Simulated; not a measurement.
Program: an electronic-structure code.

input.yaml

```yaml
crystal:
  lattice:
    - [7.53, 0.0, 0.0]
    - [-3.765, 6.521171, 0.0]
    - [0.0, 0.0, 11.0]
  atoms:
    - { symbol: B, position: [0.00964474, 0.00738416, 0.08593079] }
    - { symbol: "N", position: [0.23196416, 0.11863145, 0.08554424] }
    - { symbol: B, position: [0.0096463, 0.34060953, 0.08588169] }
    - { symbol: "N", position: [0.23194987, 0.45167134, 0.08550634] }
    - { symbol: B, position: [0.00731364, 0.67283262, 0.08869129] }
    - { symbol: "N", position: [0.2318613, 0.78508466, 0.09194788], spin: 0.11 }
    - { symbol: B, position: [0.34416678, 0.00965936, 0.08874747] }
    - { symbol: "N", position: [0.56535692, 0.11862562, 0.085523] }
    - { symbol: B, position: [0.34316813, 0.34075903, 0.08549923] }
    - { symbol: "N", position: [0.56522642, 0.45178971, 0.08551573] }
    - { symbol: B, position: [0.34417799, 0.67283641, 0.0887393] }
    - { symbol: "N", position: [0.56533777, 0.78507289, 0.0854736] }
    - { symbol: B, position: [0.67641668, 0.00736503, 0.08602853] }
    - { symbol: "N", position: [0.89855809, 0.11846252, 0.08551663] }
    - { symbol: B, position: [0.67624121, 0.34076703, 0.08553998] }
    - { symbol: "N", position: [0.89838082, 0.45166047, 0.08554574] }
    - { symbol: B, position: [0.67623932, 0.67384337, 0.08546297] }
    - { symbol: "N", position: [0.89837866, 0.78506005, 0.08548841] }
    - { symbol: I, position: [0.23179991, 0.78357034, 0.35523548], spin: 0.48 }
magnetization:
  spin_polarized: true
basis:
  ecutwfc: 420.0
kpoints:
  mp_grid: { grid: [2, 2, 1] }
hamiltonian:
  xc: pbesol
scf:
  occupations: { method: gaussian, width: 0.05 }
  lower_state_search: "off"
  max_iter: 64
neb:
  images: 3
  f_tol: 0.05
  max_iterations: 8
  order_check: false
  spring: 50.0
  optimiser: fire
  final_atoms:
    - { symbol: B, position: [0.00975001, 0.00736503, 0.08602853] }
    - { symbol: "N", position: [0.23189142, 0.11846252, 0.08551663] }
    - { symbol: B, position: [0.00957454, 0.34076703, 0.08553998] }
    - { symbol: "N", position: [0.23171415, 0.45166047, 0.08554574] }
    - { symbol: B, position: [0.00957265, 0.67384337, 0.08546297] }
    - { symbol: "N", position: [0.23171199, 0.78506005, 0.08548841] }
    - { symbol: B, position: [0.34297807, 0.00738416, 0.08593079] }
    - { symbol: "N", position: [0.56529749, 0.11863145, 0.08554424] }
    - { symbol: B, position: [0.34297963, 0.34060953, 0.08588169] }
    - { symbol: "N", position: [0.5652832, 0.45167134, 0.08550634] }
    - { symbol: B, position: [0.34064697, 0.67283262, 0.08869129] }
    - { symbol: "N", position: [0.56519463, 0.78508466, 0.09194788] }
    - { symbol: B, position: [0.67750011, 0.00965936, 0.08874747] }
    - { symbol: "N", position: [0.89869025, 0.11862562, 0.085523] }
    - { symbol: B, position: [0.67650146, 0.34075903, 0.08549923] }
    - { symbol: "N", position: [0.89855975, 0.45178971, 0.08551573] }
    - { symbol: B, position: [0.67751132, 0.67283641, 0.0887393] }
    - { symbol: "N", position: [0.8986711, 0.78507289, 0.0854736] }
    - { symbol: I, position: [0.56513324, 0.78357034, 0.35523548] }
  n_images: 5
```

Launched with:

```bash
$ dft run input.yaml --threads 2 --pin off --max-ram 5120MiB --backend cpu --events-out ev --progress --plain --runs-dir out
```

Question: What does the program answer?

Answer: The input was rejected before any iteration.

```
Error: YAML parse error: error: line 65 column 3: unknown field `n_images`, expected one of images, spring, climbing, order_check, relax_end_points, f_tol, exx_force_gate, max_iterations, max_displacement, density_extrapolation, optimiser, initial_path, freeze_fraction, magnetization_jump, magnetization_bend, levels_near_fermi, parallel_images, constraints, final_atoms
  --> <input>:65:3
   |
63 |     - { symbol: "N", position: [0.8986711, 0.78507289, 0.0854736] }
64 |     - { symbol: I, position: [0.56513324, 0.78357034, 0.35523548] }
65 |   n_images: 5
   |   ^ unknown field `n_images`, expected one of images, spring, climbing, order_check, relax_end_points, f_tol, exx_force_gate, max_iterations, max_displacement, density_extrapolation, optimiser, initial_path, freeze_fraction, magnetization_jump, magnetization_bend, levels_near_fermi, parallel_images, constraints, final_atoms
66 | checkpoint: { write: ck, compress: false, write_wavefunctions: fals…
```

Time and hardware: the PBEsol path search behind this (19 atoms in its input) lasted 0.03 s of wall time on 2 threads of Intel Xeon 6975P-C (Granite Rapids). The host was shared, so the time is rough. The program was a development build.
